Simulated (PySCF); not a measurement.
Someone meant to run CASSCF(6,4)/STO-3G in PySCF on C$_{2}$H$_{8}$Al$_{2}$O$_{2}$S (SMILES [CH3][Al]([CH3])[S][Al]([OH])[OH]), singlet, at the geometry of the source list.

The PySCF input:
```python
from pyscf import gto, scf, mcscf
import numpy

mol = gto.Mole()
mol.atom = '''
    Al   -1.02930000   -0.11750000   -0.29210000
    C    -0.74850000    1.15300000    1.22040000
    C    -2.74220000   -0.86800000   -0.95940000
    S     0.64420000   -0.82260000   -1.54800000
    Al    2.38510000   -0.27830000   -0.32750000
    O     2.59040000   -1.05460000    1.10840000
    O     3.44930000    0.82540000   -0.92760000
    H     0.31690000    1.34350000    1.41410000
    H    -1.21940000    2.12520000    1.03760000
    H    -1.18410000    0.77970000    2.15290000
    H    -2.95900000   -1.86600000   -0.56610000
    H    -3.59830000   -0.23720000   -0.70310000
    H    -2.71870000   -0.96510000   -2.04990000
    H     2.90360000   -1.47700000    1.89420000
    H     3.90990000    1.45940000   -1.45390000
'''
mol.basis = 'sto-3g'
mol.verbose = 4
mol.build()

mf = scf.RHF(mol)
mf.kernel()
mc = mcscf.CASSCF(mf, 6, 4)
mc.fix_spin_(ss=0.0)
mc.kernel()
occ = numpy.linalg.eigvalsh(mc.fcisolver.make_rdm1(mc.ci, mc.ncas, mc.nelecas))[::-1]
ss = mc.fcisolver.spin_square(mc.ci, mc.ncas, mc.nelecas)[0]
print('natural occupations', occ.round(4), ' <S^2>', round(ss, 4))
```

The log (banner, timings and long lists left out):

```
PySCF version 2.14.0

[INPUT] verbose = 4
[INPUT] num. atoms = 15
[INPUT] num. electrons = 78
[INPUT] charge = 0
[INPUT] spin (= nelec alpha-beta = 2S) = 0
[INPUT] symmetry False subgroup None
[INPUT] Mole.unit = angstrom
[INPUT] Symbol           X                Y                Z      unit          X                Y                Z       unit  Magmom
[...]
nuclear repulsion = 484.772667587876
number of shells = 35
number of NR pGTOs = 165
number of NR cGTOs = 55
basis = sto-3g
ecp = {}

******** <class 'pyscf.scf.hf.RHF'> ********
method = RHF
initial guess = minao
damping factor = 0
level_shift factor = 0
DIIS = <class 'pyscf.scf.diis.CDIIS'>
diis_start_cycle = 1
diis_space = 8
diis_damp = 0
SCF conv_tol = 1e-09
SCF conv_tol_grad = None
SCF max_cycles = 50
direct_scf = True
direct_scf_tol = 1e-13
Set gradient conv threshold to 3.16228e-05
Initial guess from minao.
init E= -1098.33752560833
[...]
cycle= 1 E= -1098.32093707258  delta_E= 0.0166  |g|= 0.668  |ddm|= 4.55
[...]
cycle= 2 E= -1098.49022670997  delta_E= -0.169  |g|= 0.131  |ddm|= 1.18
[...]
cycle= 3 E= -1098.49727322813  delta_E= -0.00705  |g|= 0.0282  |ddm|= 0.227
[...]
cycle= 4 E= -1098.49773274914  delta_E= -0.00046  |g|= 0.00388  |ddm|= 0.0671
[...]
cycle= 5 E= -1098.49774655128  delta_E= -1.38e-05  |g|= 0.00118  |ddm|= 0.0122
[...]
cycle= 6 E= -1098.49774792248  delta_E= -1.37e-06  |g|= 0.000375  |ddm|= 0.00384
[...]
cycle= 7 E= -1098.49774808561  delta_E= -1.63e-07  |g|= 6.13e-05  |ddm|= 0.00162
[...]
cycle= 8 E= -1098.49774808985  delta_E= -4.24e-09  |g|= 1.14e-05  |ddm|= 0.000267
[...]
cycle= 9 E= -1098.49774808997  delta_E= -1.26e-10  |g|= 2.94e-06  |ddm|= 4.12e-05
[...]
Extra cycle  E= -1098.49774808998  delta_E= -2.5e-12  |g|= 1.12e-06  |ddm|= 7.71e-06
converged SCF energy = -1098.49774808998

******** <class 'pyscf.mcscf.mc1step.CASSCF'> ********
CAS (2e+2e, 6o), ncore = 37, nvir = 12
max_cycle_macro = 50
max_cycle_micro = 4
conv_tol = 1e-07
conv_tol_grad = None
orbital rotation max_stepsize = 0.02
orbital rotation threshold for CI restart = 0.01
augmented hessian ah_max_cycle = 30
augmented hessian ah_conv_tol = 1e-12
augmented hessian ah_linear dependence = 1e-14
augmented hessian ah_level shift = 1e-08
augmented hessian ah_start_tol = 2.5
augmented hessian ah_start_cycle = 3
augmented hessian ah_grad_trust_region = 3
kf_trust_region = 3
kf_interval = 4
ci_response_space = 4
ci_grad_trust_region = 3
with_dep4 0
natorb = False
canonicalization = True
sorting_mo_energy = False
[...]
CASCI E = -1098.50160719038  S^2 = 0.0000000
[...]
               |grad[o]|=0.00414  |grad[c]|=0.00845  |ddm|=0.0103  |maxRot[o]|=0.119
macro iter  14 ( 21 JK    4 micro), CASSCF E = -1098.51864347821  dE = -1.54069115e-03  S^2 = 0.0000000
               |grad[o]|=0.00608  |grad[c]|=0.00992  |ddm|=0.00982  |maxRot[o]|=0.137
macro iter  15 ( 21 JK    4 micro), CASSCF E = -1098.52060050829  dE = -1.95703008e-03  S^2 = 0.0000000
               |grad[o]|=0.00748  |grad[c]|=0.0101  |ddm|=0.0106  |maxRot[o]|=0.148
macro iter  16 ( 21 JK    4 micro), CASSCF E = -1098.52252956562  dE = -1.92905733e-03  S^2 = 0.0000000
               |grad[o]|=0.00737  |grad[c]|=0.00922  |ddm|=0.00899  |maxRot[o]|= 0.15
macro iter  17 ( 21 JK    4 micro), CASSCF E = -1098.52383420609  dE = -1.30464047e-03  S^2 = 0.0000000
               |grad[o]|=0.0056  |grad[c]|=0.00497  |ddm|=0.00604  |maxRot[o]|=0.256
macro iter  18 ( 21 JK    4 micro), CASSCF E = -1098.52438785360  dE = -5.53647514e-04  S^2 = 0.0000000
               |grad[o]|=0.00335  |grad[c]|=0.00635  |ddm|=0.00584  |maxRot[o]|=0.305
macro iter  19 ( 19 JK    4 micro), CASSCF E = -1098.52463144993  dE = -2.43596324e-04  S^2 = 0.0000000
               |grad[o]|=0.00217  |grad[c]|=0.00463  |ddm|=0.0034  |maxRot[o]|= 0.27
macro iter  20 ( 15 JK    3 micro), CASSCF E = -1098.52470164637  dE = -7.01964407e-05  S^2 = 0.0000000
               |grad[o]|=0.00137  |grad[c]|=0.00177  |ddm|=0.00113  |maxRot[o]|=0.0927
macro iter  21 ( 14 JK    3 micro), CASSCF E = -1098.52471118277  dE = -9.53640119e-06  S^2 = 0.0000000
               |grad[o]|=0.000562  |grad[c]|=0.000324  |ddm|=0.000604  |maxRot[o]|=0.0274
macro iter  22 (  5 JK    1 micro), CASSCF E = -1098.52471134579  dE = -1.63023742e-07  S^2 = 0.0000000
               |grad[o]|=8.14e-05  |grad[c]|=0.000109  |ddm|=5.57e-05  |maxRot[o]|=0.00236
macro iter  23 (  3 JK    1 micro), CASSCF E = -1098.52471135257  dE = -6.77823664e-09  S^2 = 0.0000000
               |grad[o]|=3.02e-05  |grad[c]|=3.48e-05  |ddm|=4.62e-05  |maxRot[o]|=0.0014
1-step CASSCF converged in  23 macro (432 JK  84 micro) steps
CASSCF canonicalization
Density matrix diagonal elements [1.97553761e+00 1.97357100e+00 1.38797726e-03 2.46842599e-02
 1.49375258e-02 9.88162035e-03]
CASSCF energy = -1098.52471135257
CASCI E = -1098.52471135257  E(CI) = -3.63460578503782  S^2 = 0.0000000
natural occupations [1.9762e+00 1.9745e+00 2.4400e-02 2.2600e-02 1.8000e-03 5.0000e-04]  <S^2> 0.0
```

Problem. Find the mistake and give the fix.

Solution. The numbers of orbitals and electrons are swapped; PySCF takes orbitals first. The run ends without an error, but with the wrong result: -1098.52471 Eh against -1098.50909 Eh for the correct input (-9.80 kcal/mol). Mend: CASSCF(mf, 4, 6).
```diff
 mf.kernel()
-mc = mcscf.CASSCF(mf, 6, 4)
+mc = mcscf.CASSCF(mf, 4, 6)
 mc.fix_spin_(ss=0.0)
```
